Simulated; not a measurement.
Values are calculated unless marked as measured or tabulated.
Kinetic energies: the exact non-interacting value of the Kohn-Sham orbitals and orbital-free approximations, in hartree. Species: Ca2+ [Ar]; Ac2+ [Rn] 7s1. Level of theory: non-relativistic Kohn-Sham, exchange-only B88, spin-polarised, spherical densities, point nucleus (a radial shooting solver on a logarithmic mesh with Libxc functionals). Every spin shell is full or empty, so the densities are truly spherical. Functionals are evaluated on that one density, not self-consistently.

| functional | Ca2+ | Ac2+ |
|---|---|---|
| exact | 676.131 | 23721.7 |
| Thomas-Fermi | 629.22 | 22667 |
| von Weizsacker | 383.51 | 8101.3 |
| TF + vW | 1012.7 | 30768 |
| TF + vW/5 | 705.92 | 24287 |
| LC94 | 676.75 | 23731 |
| APBEK | 677.54 | 23736 |
| Perdew 92 | 671.91 | 23569 |
| Thakkar | 674.79 | 23533 |
| LKT | 865.38 | 27350 |
| PG1 | 828.21 | 26548 |
| DePristo-Kress | 676.35 | 23677 |
| Ernzerhof | 675.46 | 23614 |

Cost: of two timed runs behind this, the shorter needed 0.18 s of wall time and the longer 0.44 s, on one thread (processor not recorded).
